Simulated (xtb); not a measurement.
Cl₂Fe, charge +2, quintet, geometry from GFN2-xTB of the parent state (such geometries of metal compounds can be far from the true shape) (a state made from the parent by changing its charge; the spin is typed, not shown lowest).

Here is a job for xtb.
```
$ xtb mol.xyz --gfn 1 --chrg 2 --uhf 4 --json

# file mol.xyz
3

Fe    -0.40815377     0.20857746    -0.36293014
Cl     1.54992816     0.14750098    -0.93808064
Cl    -0.92569298    -0.46650180     1.49315026
```

Question: Estimate the Mulliken partial charges in atom order that GFN1-xTB (xtb) returns for this input.

Answer: Fe1 0.20, Cl2 0.90, Cl3 0.90 (chlorine more positive than iron runs against their electronegativities, so take this as the method's output, not as the true charge distribution)

Question: What total energy does GFN1-xTB give?

Answer: -10.0706 Eh
